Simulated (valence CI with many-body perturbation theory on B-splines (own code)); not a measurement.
Values are calculated unless marked as measured or tabulated.
## Level structure of Ra82+

Level of theory: valence CI with perturbative core correlation (CI+MBPT): four valence electrons over a frozen Dirac-Fock core [He], a basis of 11 s, 11 p, 10 d, 8 f, 5 g, 2 h functions for each j, with the one-electron correlation potential Σ1, the two-electron term Σ2, the three-electron term Σ3, Breit, model QED; selected CI, second order for the rest, scaled by the run's own slope (own B-spline code, finite nucleus).

No measured spectrum was set against this ion. As an estimate, large intervals hold to a few tenths of a per cent, small ones and those within an open d or f shell to about a per cent. Among the levels kept, up to 1100 cm⁻¹ of a level comes from second order outside the variational space, and about a tenth of that is noise between levels of different J, which matters for small intervals.

Levels 1 to 45 of 172, with energies above the lowest level, (2s^2 2p1/2^2) J=0. "Leading %" is the weight of the configuration and term that name the level; weights of strongly mixed levels are sums over their largest components and can fall short. In the jj column 3d3/2^4 stands for four electrons in 3d with j = 3/2.

```tsv
No.	Configuration	Term	J	E (Ry)	Leading %	g	Second component	Leading jj
1	2s²2p²	³P	0	0.0	68		32 % 2s²2p² ¹S	2s^2 2p1/2^2 (100 %)
2	2s²2p²	³P	1	235.8	100	1.455		2s^2 2p1/2 2p3/2 (100 %)
3	2s²2p²	¹D	2	237.0	66	1.112	34 % 2s²2p² ³P	2s^2 2p1/2 2p3/2 (100 %)
4	2s2p³	³P°	2	265.7	49	1.459	24 % 2s2p³ ⁵S°	2s 2p1/2^2 2p3/2 (100 %)
5	2s2p³	¹P°	1	273.9	32	1.108	29 % 2s2p³ ³D°	2s 2p1/2^2 2p3/2 (100 %)
6	2s²2p²	³P	2	475.9	65	1.278	34 % 2s²2p² ¹D	2s^2 2p3/2^2 (99 %)
7	2s²2p²	¹S	0	481.9	67		32 % 2s²2p² ³P	2s^2 2p3/2^2 (99 %)
8	2s2p³	⁵S°	2	499.0	51	1.533	46 % 2s2p³ ³D°	2s 2p1/2 2p3/2^2 (100 %)
9	2s2p³	³D°	3	502.5	100	1.274		2s 2p1/2 2p3/2^2 (100 %)
10	2s2p³	³P°	0	509.0	100			2s 2p1/2 2p3/2^2 (100 %)
11	2s2p³	³S°	1	511.1	54	1.290	44 % 2s2p³ ³D°	2s 2p1/2 2p3/2^2 (100 %)
12	2s2p³	¹D°	2	511.5	74	1.026	21 % 2s2p³ ³D°	2s 2p1/2 2p3/2^2 (100 %)
13	2s2p³	³P°	1	512.0	65	1.263	33 % 2s2p³ ¹P°	2s 2p1/2 2p3/2^2 (100 %)
14	2p⁴	³P	2	543.2	67	1.285	32 % 2p⁴ ¹D	2p1/2^2 2p3/2^2 (99 %)
15	2p⁴	¹S	0	549.4	65		34 % 2p⁴ ³P	2p1/2^2 2p3/2^2 (99 %)
16	2s2p³	³P°	2	744.8	51	1.428	20 % 2s2p³ ⁵S°	2s 2p3/2^3 (100 %)
17	2s2p³	¹P°	1	752.9	35	1.131	26 % 2s2p³ ³D°	2s 2p3/2^3 (100 %)
18	2p⁴	³P	1	780.9	100	1.455		2p1/2 2p3/2^3 (100 %)
19	2p⁴	¹D	2	782.2	67	1.105	33 % 2p⁴ ³P	2p1/2 2p3/2^3 (100 %)
20	2p⁴	³P	0	1024.0	66		34 % 2p⁴ ¹S	2p3/2^4 (100 %)
21	2s²2p3s	³P°	0	1164.1	100			2s^2 2p1/2 3s (100 %)
22	2s²2p3s	³P°	1	1164.3	67	1.282	33 % 2s²2p3s ¹P°	2s^2 2p1/2 3s (100 %)
23	2s²2p3p	³D	1	1172.6	74	0.614	22 % 2s²2p3p ¹P	2s^2 2p1/2 3p1/2 (100 %)
24	2s²2p3p	³P	0	1177.6	67		32 % 2s²2p3p ¹S	2s^2 2p1/2 3p1/2 (99 %)
25	2s2p²3s	⁵P	1	1191.9	39	1.969	32 % 2s2p²3s ³S	2s 2p1/2^2 3s (100 %)
26	2s2p²3s	³P	0	1195.7	67		32 % 2s2p²3s ¹S	2s 2p1/2^2 3s (99 %)
27	2s2p²3p	³P°	1	1201.3	33	1.302	20 % 2s2p²3p ⁵D°	2s 2p1/2^2 3p1/2 (100 %)
28	2s2p²3p	³P°	0	1201.5	54		39 % 2s2p²3p ⁵D°	2s 2p1/2^2 3p1/2 (100 %)
29	2s²2p3p	³D	2	1244.5	51	1.132	32 % 2s²2p3p ¹D	2s^2 2p1/2 3p3/2 (100 %)
30	2s²2p3p	³P	1	1244.6	49	1.491	30 % 2s²2p3p ³S	2s^2 2p1/2 3p3/2 (100 %)
31	2s²2p3d	³F°	2	1250.4	75	0.730	20 % 2s²2p3d ¹D°	2s^2 2p1/2 3d3/2 (100 %)
32	2s²2p3d	³D°	1	1252.5	50	0.823	33 % 2s²2p3d ¹P°	2s^2 2p1/2 3d3/2 (100 %)
33	2s²2p3d	³P°	2	1268.5	44	1.290	33 % 2s²2p3d ³D°	2s^2 2p1/2 3d5/2 (93 %)
34	2s²2p3d	³F°	3	1269.0	45	1.082	33 % 2s²2p3d ¹F°	2s^2 2p1/2 3d5/2 (100 %)
35	2s2p²3p	³P°	2	1272.7	36	1.463	17 % 2s2p²3p ⁵P°	2s 2p1/2^2 3p3/2 (93 %)
36	2s2p²3p	³D°	1	1273.1	29	1.145	22 % 2s2p²3p ¹P°	2s 2p1/2^2 3p3/2 (100 %)
37	2s2p²3d	³D	1	1278.4	48	0.477	33 % 2s2p²3d ⁵F	2s 2p1/2^2 3d3/2 (100 %)
38	2s2p²3d	³D	2	1278.8	30	1.082	15 % 2s2p²3d ³F	2s 2p1/2^2 3d3/2 (100 %)
39	2s2p²3d	³D	3	1296.3	39	1.311	16 % 2s2p²3d ⁵D	2s 2p1/2^2 3d5/2 (100 %)
40	2s2p²3d	³D	2	1297.8	26	1.040	24 % 2s2p²3d ³F	2s 2p1/2^2 3d5/2 (100 %)
41	2s²2p3s	³P°	2	1405.3	99	1.454		2s^2 2p3/2 3s (99 %)
42	2s²2p3s	¹P°	1	1406.2	66	1.108	33 % 2s²2p3s ³P°	2s^2 2p3/2 3s (99 %)
43	2s²2p3p	³P	1	1415.9	50	1.438	28 % 2s²2p3p ³S	2s^2 2p3/2 3p1/2 (98 %)
44	2s²2p3p	³D	2	1415.9	48	1.125	33 % 2s²2p3p ¹D	2s^2 2p3/2 3p1/2 (98 %)
45	2s2p²3s	⁵P	2	1425.3	83	1.702	9 % 2s2p²3s ³P	2s 2p1/2 2p3/2 3s (99 %)
```

The ionisation energy to 2s²2p ²P°1/2 of the next ion comes out as 27832 eV (NIST: 27830 ± 170 eV (theoretical)). All 172 levels together are meant to be complete up to 1690.2 Ry.

Timing: the run behind this took 90 s of wall time on one thread of Arm Neoverse V2. The host was shared with other jobs.
